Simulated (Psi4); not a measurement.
C$_{4}$H$_{10}$O, triplet, at the geometry of the source list (a higher spin typed on purpose: for a closed-shell molecule this is an excited state). Base run: CCSD(T)/STO-3G (Psi4).

Psi4 was given this input:
```
memory 2 GB

molecule {
0 3
C     2.33990000    0.29140000   -0.07890000
C     0.85370000    0.58230000    0.05270000
O     0.20670000   -0.58960000    0.50070000
C    -1.18120000   -0.45810000    0.70320000
C    -1.99870000   -0.47500000   -0.58790000
H     2.74080000   -0.02680000    0.87880000
H     2.49490000   -0.50500000   -0.80050000
H     2.86400000    1.18340000   -0.41010000
H     0.68380000    1.39660000    0.77700000
H     0.44960000    0.90350000   -0.91850000
H    -1.39240000    0.46320000    1.26820000
H    -1.45480000   -1.31780000    1.32140000
H    -3.05810000   -0.48750000   -0.34760000
H    -1.75520000   -1.36380000   -1.16360000
H    -1.79300000    0.40310000   -1.19500000
}

set {
  basis sto-3g
  reference uhf
}

energy('ccsd(t)')
print_variables()
```

Variants of this job, named by their change:

| change | ΔE vs base (mEh) | MP2 correlation (Eh) | basis functions | outcome |
|---|---|---|---|---|
| base | 0.000 | -0.23163 | 35 | converged |
| method = mp2 | 83.293 | -0.23157 | 35 | converged |
| cc_type = df | - | - | - | input refused |
| method = omp2 | 80.624 | -0.23157 | 35 | converged |
| puream = on | 0.000 | -0.23163 | 35 | converged |
| method = cisd | - | - | - | input refused |
| method = lccd | -0.223 | -0.23163 | 35 | converged |
| freeze_core = on | 1.781 | -0.22966 | 35 | converged |
| method = ccsd | 2.843 | -0.23163 | 35 | converged |
| method = mp3 | 29.017 | -0.23157 | 35 | converged |

Open shells are given as the SCF converged; they aren't shown to be the lowest states, and a large step between rows can be another state.

- cc_type = df: ended with `psi4.driver.p4util.exceptions.MissingMethodError: Method=ccsd(t) is not available for any derivative level under conditions CC_TYPE=DF, REFERENCE=UHF, FREEZE_CORE=FALSE, QC_MODULE=(auto). See https://psicode.org/psi4manual/master/introduction.html#ss-ccsd-prt-`
- method = cisd: ended with `psi4.driver.p4util.exceptions.MissingMethodError: Method=cisd is not available for any derivative level under conditions CI_TYPE=CONV, REFERENCE=UHF, FREEZE_CORE=FALSE, QC_MODULE=(auto). See https://psicode.org/psi4manual/master/introduction.html#ss-cisd. Or d`
